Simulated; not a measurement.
The polonium ion Po+, 83 electrons, occupied as [Hg] 6p3.

Calculated with a radial shooting solver on a logarithmic mesh with Libxc functionals: scalar-relativistic Kohn-Sham, AM05, spin-polarised, spherical densities, finite nucleus; open shells are filled with parallel spins first (spin-orbit coupling, left out, can overturn this in heavy ions); Fermi nuclear charge, rms radius 5.5628 fm.

Energy parts (eV):
part                       energy
total                  -603384.53
kinetic                 686150.03
electron-nucleus      -1509143.20
Hartree                 230259.03
exchange-correlation    -10650.38

Orbitals (lengths in bohr, moments of r in powers of bohr; r(90%) holds 90 % of the orbital's charge):
orbital,occ.,eigenvalue (eV),r(90%),<r^4>,<1/r>
1s up,1,-93151.38,0.0285,3.142e-07,105.1
1s down,1,-93151.33,0.0285,3.142e-07,105.1
2s up,1,-16822.38,0.102,0.00004487,24.71
2s down,1,-16822.36,0.102,0.00004487,24.71
2p up,3,-14361.43,0.0975,0.00003780,21.53
2p down,3,-14361.39,0.0975,0.00003780,21.53
3s up,1,-4088.969,0.248,0.001603,9.154
3s down,1,-4088.937,0.248,0.001603,9.154
3p up,3,-3388.033,0.256,0.001807,8.237
3p down,3,-3387.997,0.256,0.001807,8.237
3d up,5,-2692.554,0.240,0.001387,7.717
3d down,5,-2692.522,0.240,0.001387,7.717
4s up,1,-956.6104,0.530,0.03444,3.957
4s down,1,-956.5612,0.530,0.03444,3.957
4p up,3,-726.8396,0.573,0.04648,3.545
4p down,3,-726.7856,0.573,0.04647,3.545
4d up,5,-467.0951,0.616,0.06142,3.192
4d down,5,-467.0342,0.616,0.06141,3.193
4f up,7,-181.7459,0.677,0.09150,2.814
4f down,7,-181.6779,0.677,0.09144,2.815
5s up,1,-180.2503,1.15,0.7677,1.695
5s down,1,-180.1196,1.15,0.7669,1.695
5p up,3,-114.6244,1.32,1.344,1.456
5p down,3,-114.4938,1.32,1.334,1.456
5d up,5,-41.7712,1.76,4.225,1.116
5d down,5,-41.4036,1.74,3.995,1.124
6s up,1,-25.6913,2.92,31.44,0.6341
6s down,1,-23.8106,2.89,30.53,0.6466
6p up,3,-13.7645,3.80,89.45,0.4851
6p down,0,-11.5806,3.96,105.2,0.4801

The highest occupied level is 6p up at -13.765 eV. The electron density at the nucleus is 3.478e+06 e/bohr^3 (large components only).

The calculation behind this took 0.4 s (wall time) on one thread (processor not recorded).
